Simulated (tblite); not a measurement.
Record of a relaxation.

C₂H₁₀NP₂Si₂ (doublet state).
Atom-mapped SMILES: `[CH2:1][N:2]([CH3:3])[SiH:4]1[PH:5][SiH2:6][PH:7]1` (hydrogens: H8, H9 on C1; H10, H11, H12 on C3; H13 on Si4; H14 on P5; H15, H16 on Si6; H17 on P7)

Computed with GFN2-xTB (tblite), gas phase: L-BFGS steps from a force-field or distance-geometry start until the largest atomic force falls under 0.01 eV/Å. 5 of its 135 geometries are shown.

Step 0: E = -563.2020 eV, largest atomic force 3.163 eV/Å
```
atom  x, y, z in Å  |  force x, y, z in eV/Å
C1     -1.723   -1.639    0.535    1.005   0.508  -1.728
N2     -1.274   -0.467   -0.220    0.286  -1.815   2.574
C3     -2.314    0.491   -0.297   -1.548   1.200  -0.890
Si4     0.180    0.124    0.639   -1.113  -0.417   0.427
P5      1.200    1.835   -0.241   -0.091   2.444  -0.615
Si6     2.961    0.532   -0.568    0.770   0.378   0.072
P7      1.888   -1.208    0.251    0.254  -2.236  -0.044
H8     -2.512   -2.192    0.017    0.157   0.388   0.399
H9     -0.901   -2.261    0.918   -0.468   0.340  -0.220
H10    -3.338    0.011   -0.302    1.085   0.406   0.138
H11    -2.240    1.214    0.538   -0.419  -0.288  -0.338
H12    -2.248    1.087   -1.243    0.139  -0.419   0.587
H13    -0.160    0.302    2.087    0.232  -0.151  -0.380
H14     1.505    2.933    0.667   -0.225  -1.249  -0.469
H15     3.354    0.373   -1.968   -0.034   0.170   0.021
H16     4.076    1.008    0.299   -0.244  -0.354  -0.264
H17     1.539   -2.131   -0.822    0.214   1.094   0.730
```

Step 34: E = -564.4767 eV, largest atomic force 0.079 eV/Å
```
atom  x, y, z in Å  |  force x, y, z in eV/Å
C1     -1.700   -1.730    0.400    0.029   0.008  -0.013
N2     -1.322   -0.428    0.262   -0.022  -0.002  -0.010
C3     -2.292    0.505   -0.261    0.014   0.022  -0.012
Si4     0.242    0.142    0.740   -0.041  -0.012   0.029
P5      1.041    1.885   -0.478   -0.071  -0.029   0.018
Si6     2.869    0.544   -0.557   -0.010  -0.058  -0.005
P7      1.943   -1.305    0.373    0.072  -0.025   0.010
H8     -2.606   -2.063   -0.067    0.049  -0.012   0.005
H9     -0.953   -2.429    0.716   -0.013  -0.010   0.025
H10    -3.239   -0.002   -0.438    0.023   0.028   0.001
H11    -2.449    1.317    0.449   -0.027   0.004  -0.007
H12    -1.936    0.934   -1.199    0.008   0.041   0.004
H13     0.239    0.464    2.182    0.006   0.004  -0.012
H14     1.452    2.597    0.632   -0.014   0.022  -0.012
H15     3.303    0.351   -1.939    0.006   0.011  -0.020
H16     3.956    1.025    0.293    0.003  -0.003   0.009
H17     1.446   -1.795   -0.820   -0.013   0.011  -0.010
```

Step 67: E = -564.5074 eV, largest atomic force 0.279 eV/Å
```
atom  x, y, z in Å  |  force x, y, z in eV/Å
C1     -1.742   -1.705    0.468    0.054   0.061   0.007
N2     -1.298   -0.434    0.248    0.032   0.036   0.046
C3     -2.243    0.521   -0.274   -0.023   0.042  -0.018
Si4     0.259    0.108    0.774    0.069  -0.078   0.005
P5      0.974    1.830   -0.500   -0.075   0.088  -0.021
Si6     2.823    0.542   -0.599    0.260  -0.091  -0.043
P7      1.978   -1.326    0.363   -0.123   0.014  -0.064
H8     -2.579   -2.057   -0.098   -0.104  -0.037  -0.010
H9     -1.056   -2.401    0.903    0.071  -0.028   0.017
H10    -3.044   -0.001   -0.799    0.043   0.056  -0.023
H11    -2.681    1.108    0.541    0.008  -0.042  -0.086
H12    -1.737    1.206   -0.962   -0.073  -0.054   0.094
H13     0.323    0.432    2.212   -0.047  -0.005   0.017
H14     1.410    2.612    0.550   -0.029   0.007   0.019
H15     3.258    0.374   -1.988   -0.026   0.007   0.072
H16     3.907    1.035    0.259   -0.070  -0.012  -0.067
H17     1.440   -1.833   -0.809    0.035   0.036   0.055
```

Step 100: E = -564.5380 eV, largest atomic force 0.022 eV/Å
```
atom  x, y, z in Å  |  force x, y, z in eV/Å
C1     -1.736   -1.669    0.532   -0.004   0.006  -0.008
N2     -1.290   -0.409    0.262   -0.005  -0.003   0.011
C3     -2.246    0.508   -0.306    0.002   0.001  -0.021
Si4     0.274    0.118    0.781   -0.003   0.005  -0.002
P5      0.994    1.833   -0.497    0.002  -0.003   0.005
Si6     2.842    0.519   -0.628    0.005   0.011  -0.003
P7      1.970   -1.331    0.341    0.003   0.001  -0.003
H8     -2.660   -1.997    0.097    0.018  -0.002   0.012
H9     -1.039   -2.370    0.939    0.006   0.000   0.003
H10    -2.765    0.040   -1.145   -0.002   0.001   0.001
H11    -2.987    0.800    0.442    0.005   0.007  -0.007
H12    -1.730    1.401   -0.658   -0.007  -0.011   0.012
H13     0.335    0.402    2.229   -0.006   0.002  -0.001
H14     1.434    2.607    0.557   -0.001  -0.002   0.009
H15     3.238    0.349   -2.024    0.001  -0.001   0.002
H16     3.937    1.026    0.199    0.002  -0.006  -0.003
H17     1.424   -1.814   -0.833   -0.014  -0.008  -0.005
```

Step 134: E = -564.5395 eV, largest atomic force 0.008 eV/Å
```
atom  x, y, z in Å  |  force x, y, z in eV/Å
C1     -1.726   -1.661    0.558   -0.003   0.006   0.001
N2     -1.291   -0.400    0.275    0.007  -0.001  -0.002
C3     -2.241    0.496   -0.336   -0.002  -0.003   0.006
Si4     0.271    0.131    0.797    0.006  -0.001   0.001
P5      1.004    1.860   -0.453   -0.002  -0.006   0.003
Si6     2.831    0.522   -0.638    0.002   0.004  -0.001
P7      1.948   -1.331    0.316    0.000  -0.003   0.002
H8     -2.636   -2.011    0.115    0.002   0.004   0.003
H9     -1.026   -2.344    0.993   -0.003   0.000  -0.002
H10    -2.731    0.010   -1.182    0.006   0.004   0.003
H11    -3.008    0.790    0.387    0.000   0.000  -0.005
H12    -1.725    1.390   -0.682   -0.001  -0.002  -0.005
H13     0.327    0.391    2.248   -0.001  -0.002  -0.008
H14     1.472    2.599    0.615   -0.005  -0.005   0.003
H15     3.201    0.363   -2.044   -0.002   0.007   0.003
H16     3.949    0.994    0.177   -0.003   0.000  -0.006
H17     1.374   -1.788   -0.856   -0.001  -0.005   0.005
```

Question: Summarise the path.

Answer: The energy falls by 1.3375 eV from step 0 to step 134; nine tenths of that is first reached at step 14. It rises by more than 0.2 meV at step 69. The largest force goes from 3.163 to 0.008 eV/Å. Among the bonds C1–N2 changes most, from 1.465 to 1.363 Å; the atoms move by 0.467 Å rms after alignment.

Question: Follow the three bonds and two angles with the largest change from start to end.

Answer: 
```csv
step,E above end (eV),largest force (eV/Å),C1–N2 (Å),Si4–P5 (Å),P5–H14 (Å),Si4–P5–H14 (°),Si6–P7–H17 (°)
0,1.3375,3.163,1.465,2.179,1.457,116.0,110.1
6,0.3515,0.654,1.365,2.313,1.408,99.1,99.0
12,0.1526,0.313,1.361,2.269,1.378,93.3,95.3
17,0.1026,0.175,1.365,2.254,1.378,92.8,94.7
23,0.0796,0.145,1.362,2.275,1.381,93.5,94.4
29,0.0691,0.105,1.362,2.265,1.384,94.3,94.7
35,0.0620,0.087,1.364,2.270,1.382,94.0,94.5
41,0.0570,0.088,1.364,2.263,1.380,95.0,93.8
47,0.0533,0.072,1.363,2.264,1.381,95.3,93.9
52,0.0515,0.054,1.364,2.261,1.379,95.6,94.6
58,0.0487,0.075,1.363,2.261,1.381,96.0,94.9
64,0.0421,0.158,1.363,2.265,1.382,96.3,95.3
70,0.0253,0.068,1.364,2.260,1.379,95.0,94.9
76,0.0136,0.142,1.361,2.260,1.381,94.8,93.9
82,0.0070,0.064,1.363,2.260,1.380,94.6,94.9
87,0.0041,0.056,1.363,2.257,1.380,95.0,94.8
93,0.0021,0.021,1.363,2.257,1.380,95.2,94.2
99,0.0016,0.023,1.363,2.256,1.380,95.5,94.2
105,0.0012,0.015,1.363,2.256,1.380,95.4,94.5
111,0.0008,0.012,1.363,2.256,1.380,95.3,94.8
117,0.0006,0.024,1.364,2.255,1.380,95.1,94.6
122,0.0004,0.018,1.363,2.255,1.380,95.0,94.5
128,0.0002,0.011,1.363,2.255,1.380,95.1,94.4
134,0.0000,0.008,1.363,2.257,1.380,95.2,94.3
```

What follows is the cost of the whole relaxation. The run took 1.7 s of wall time on Intel Xeon at 2.60 GHz, one thread, shared host.
